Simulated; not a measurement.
Neutral promethium, 61 electrons, occupied as [Xe] 4f5.5 6s1.5 (fractional occupations, a model configuration). Method: scalar-relativistic Kohn-Sham, SCAN, spin-polarised, spherical densities, finite nucleus; open shells are filled with parallel spins first (spin-orbit coupling, left out, can overturn this in heavy ions); meta-GGA in the generalised Kohn-Sham scheme; Fermi nuclear charge, rms radius 4.962 fm; computed with a radial shooting solver on a logarithmic mesh with Libxc functionals.

Radial electron density D(r) = 4 pi r^2 rho(r):

r (bohr)  D(r) (e/bohr)   spin D(r)
0.002885          17.95    0.000698
0.003973          27.87     0.00106
0.005428          40.78     0.00149
0.007475          56.37     0.00192
0.01021           70.87     0.00210
0.01395           79.85     0.00172
0.01921           79.40    0.000530
0.02625           72.85   -0.000926
0.03586           73.02    -0.00137
0.04938           89.75   -0.000430
0.06746           106.4    -0.00227
0.09216           97.05    -0.00796
0.1269            79.26      0.0221
0.1734            89.09       0.217
0.2388            85.13       0.857
0.3262            46.47        2.20
0.4457            37.94        4.03
0.6137            41.69        5.12
0.8384            23.45        4.55
1.145             11.98        3.16
1.577             7.852        1.43
2.155             3.554       0.543
2.944             1.101       0.323
4.054            0.5106       0.219
5.539            0.2689      0.0780
7.628           0.07242     0.00436
10.42          0.007978    -0.00128
14.24         0.0003183  -0.0000801

D(r) has 4 maxima, at r = 0.0161, 0.0713, 0.200, 0.558 bohr, and minima at 0.0308, 0.132, 0.402 bohr, inside which lie 1.94, 11.17, 29.19 electrons.

Run time: the calculation behind this took 1.2 s (wall time) on one thread (processor not recorded).
